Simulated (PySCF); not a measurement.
A GIAO shielding run with PySCF 2.14 (density fitting, non-relativistic, gas phase) on SMILES FC(F)(F)c1[nH]cc[nH+]1, [C4H4F3N2]+:

```
{"job": {"kind": "nmr", "xc": "PBE0", "basis": "pcSseg-1"}, "charge": 1, "multiplicity": 1}
F      2.175627     1.442833     0.544061
C      1.886999     0.247992     0.044591
F      2.452307    -0.692016     0.791247
F      2.394548     0.170890    -1.181895
C      0.379849     0.050314     0.014388
N     -0.532793     1.015867    -0.098561
C     -1.769906     0.453834    -0.103516
C     -1.595571    -0.896431     0.009685
N     -0.257023    -1.119371     0.080650
H     -0.334137     2.010681    -0.158316
H     -2.671068     1.030597    -0.184181
H     -2.320381    -1.686948     0.043183
H      0.187160    -2.027755     0.180936
```

Hardware: 1 thread of an Arm Neoverse V1, shared host. The job also computes population analyses, field gradients, ring-centre shieldings.

Problem. How large is the calculation?

Solution. 68 electrons, 173 basis functions and 887 auxiliary functions.

Problem. How long does it take?

Solution. 22 s of wall time, with 14 SCF cycles and 4 response iterations. Times on a shared host scatter by some tens of per cent.
